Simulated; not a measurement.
Ideal-gas functions of `O=C1OC1[SiH3]` at 500 K and 1 bar, from a frequency run at PBE0-D4/def2-TZVP.

Molar mass 88.14 g/mol, point group C1 (symmetry number 1), electronic degeneracy 1, moments of inertia 49.656, 209.347, 234.483 u Å². Harmonic wavenumbers (cm⁻¹, unscaled): 113, 145, 226, 495, 548, 578, 699, 739, 780, 911, 932, 943, 993, 1128, 1142, 1267, 2034, 2240, 2250, 2264, 3134.

Use S(trans) = R[1.5 ln M + 2.5 ln T − 1.1517]; rotational temperatures θ = 24.2544 K / I; S(rot) = R[ln(√π/σ · √(T³/θAθBθC)) + 1.5]; for each mode x = 1.438777 ν̃/T, S = R[x/(eˣ − 1) − ln(1 − e⁻ˣ)] and H = RT x/(eˣ − 1); 1 cm⁻¹ = 0.0119627 kJ/mol; R = 8.31446 J/(mol·K).

Question: By hand: the entropy, in J/(mol·K).

Answer: Translation 175.5. Rotation: θ = 0.4884, 0.1159, 0.1034 K, giving 116.1. Vibration, mode by mode: 17.69, 15.64, 12.04, 6.04, 5.34, 4.98, 3.78, 3.45, 3.14, 2.34, 2.23, 2.17, 1.94, 1.42, 1.38, 1.03, 0.16, 0.10, 0.10, 0.09, 0.01, in all 85.1. Electronic 0.0. Sum 376.7 J/(mol·K).

Question: By hand: H − E and G − E in kJ/mol, counted from the electronic energy.

Answer: Zero-point energy ½ × 23561 × 0.0119627 = 140.9; thermal vibration 23.5; translation, rotation and pV give 4 RT = 16.6. H − E = 181.0 kJ/mol, and G − E = 181.0 − 500 × 376.7/1000 = -7.3 kJ/mol.

Vibration gives 23 % of the entropy, 33.3 J/(mol·K) of it from the modes under 150 cm⁻¹: soft modes count most, and the harmonic formula is weakest for them. The sum counts one conformer and one mirror image; others add a mixing term.

Wall times of runs on this molecule (9 atoms): PBE0-D4/def2-TZVP relaxation, 41 s; PBE0-D4/def2-TZVP vibrational analysis, 3 min. They ran on 2 threads of Arm Neoverse V1. The hosts were shared, and the program was a development build.
